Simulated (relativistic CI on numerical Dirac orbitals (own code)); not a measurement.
**Forbidden lines of Og CXVIII**

These numbers are calculated, not measured: Dirac equation for one electron, model QED (radiative potential, 1s self-energy scaled to tabulated hydrogen-like ionisation energies) (own radial code, finite nucleus).

CI space: 1s, 2s, 2p, 3s, 3p, 3d, 4s, 4p, 4d, 4f, 5s, 5p, 5d, 5f, 5g, 6s, 6p, 6d. Levels of other configurations are missing.

| λ vac (nm) | Lower | Upper | Type | A (s⁻¹) | gf | Branching (%) |
| --- | --- | --- | --- | --- | --- | --- |
| 0.00513 | 1s ²S1/2 [1] | 6d ²D5/2 [30] | E2 | 1.37e+14 | 3.24e-04 | 7.5 |
| 0.00513 | 1s ²S1/2 [1] | 6p ²P°3/2 [29] | M2 | 1.09e+14 | 1.72e-04 | 2.7 |
| 0.00513 | 1s ²S1/2 [1] | 6d ²D3/2 [28] | E2 | 2.09e+14 | 3.30e-04 | 8.7 |
| 0.00515 | 1s ²S1/2 [1] | 6s ²S1/2 [27] | M1 | 1.86e+14 | 1.48e-04 | 17.4 |
| 0.00518 | 1s ²S1/2 [1] | 5d ²D5/2 [22] | E2 | 2.24e+14 | 5.40e-04 | 7.2 |
| 0.00519 | 1s ²S1/2 [1] | 5p ²P°3/2 [20] | M2 | 1.87e+14 | 3.02e-04 | 2.7 |
| 0.00519 | 1s ²S1/2 [1] | 5d ²D3/2 [19] | E2 | 3.46e+14 | 5.58e-04 | 8.4 |
| 0.00521 | 1s ²S1/2 [1] | 5s ²S1/2 [18] | M1 | 3.25e+14 | 2.64e-04 | 18.4 |
| 0.00528 | 1s ²S1/2 [1] | 4d ²D5/2 [15] | E2 | 3.88e+14 | 9.73e-04 | 6.6 |
| 0.00529 | 1s ²S1/2 [1] | 4p ²P°3/2 [13] | M2 | 3.61e+14 | 6.05e-04 | 2.7 |
| 0.00529 | 1s ²S1/2 [1] | 4d ²D3/2 [12] | E2 | 6.14e+14 | 1.03e-03 | 7.9 |
| 0.00533 | 1s ²S1/2 [1] | 4s ²S1/2 [11] | M1 | 6.39e+14 | 5.45e-04 | 20.5 |
| 0.00550 | 1s ²S1/2 [1] | 3d ²D5/2 [9] | E2 | 6.68e+14 | 1.82e-03 | 5.1 |
| 0.00552 | 1s ²S1/2 [1] | 3p ²P°3/2 [8] | M2 | 8.17e+14 | 1.49e-03 | 2.7 |
| 0.00552 | 1s ²S1/2 [1] | 3d ²D3/2 [7] | E2 | 1.10e+15 | 2.01e-03 | 6.3 |
| 0.00564 | 1s ²S1/2 [1] | 3s ²S1/2 [6] | M1 | 1.47e+15 | 1.40e-03 | 26.3 |
| 0.00628 | 1s ²S1/2 [1] | 2p ²P°3/2 [4] | M2 | 2.27e+15 | 5.37e-03 | 2.4 |
| 0.00685 | 1s ²S1/2 [1] | 2s ²S1/2 [3] | M1 | 3.79e+15 | 5.34e-03 | n/a |
| 0.02097 | 2p ²P°1/2 [2] | 5f ²F°5/2 [21] | E2 | 7.56e+13 | 2.99e-03 | 4.6 |
| 0.02265 | 2p ²P°1/2 [2] | 4f ²F°5/2 [14] | E2 | 1.02e+14 | 4.73e-03 | 3.3 |
| 0.02296 | 2s ²S1/2 [3] | 4d ²D5/2 [15] | E2 | 1.23e+14 | 5.83e-03 | 2.1 |
| 0.02775 | 2s ²S1/2 [3] | 3d ²D5/2 [9] | E2 | 3.95e+14 | 2.73e-02 | 3.0 |
| 0.02838 | 2s ²S1/2 [3] | 3d ²D3/2 [7] | E2 | 3.91e+14 | 1.89e-02 | 2.3 |
| 0.02948 | 2p ²P°3/2 [4] | 5f ²F°7/2 [24] | E2 | 9.46e+13 | 9.86e-03 | 6.4 |
| 0.03283 | 2p ²P°3/2 [4] | 4f ²F°7/2 [16] | E2 | 1.39e+14 | 1.80e-02 | 5.0 |
| 0.08375 | 3d ²D3/2 [7] | 5g ²G7/2 [23] | E2 | 2.76e+13 | 2.32e-02 | 3.1 |
| 0.08942 | 3d ²D5/2 [9] | 5g ²G9/2 [25] | E2 | 2.91e+13 | 3.48e-02 | 3.4 |

Terms are leading LS components. Brackets give the number of a level in order of energy, since labels repeat. The list gives strong lines, with weight on those to low levels. Levels whose partners in the same complex of configurations lie outside the list can be far off, and so can their lines. Rates are taken at the computed energies, electric ones in the length gauge.

Timing: a run of the calculation behind this took 1.8 s of wall time on one thread (processor not recorded).
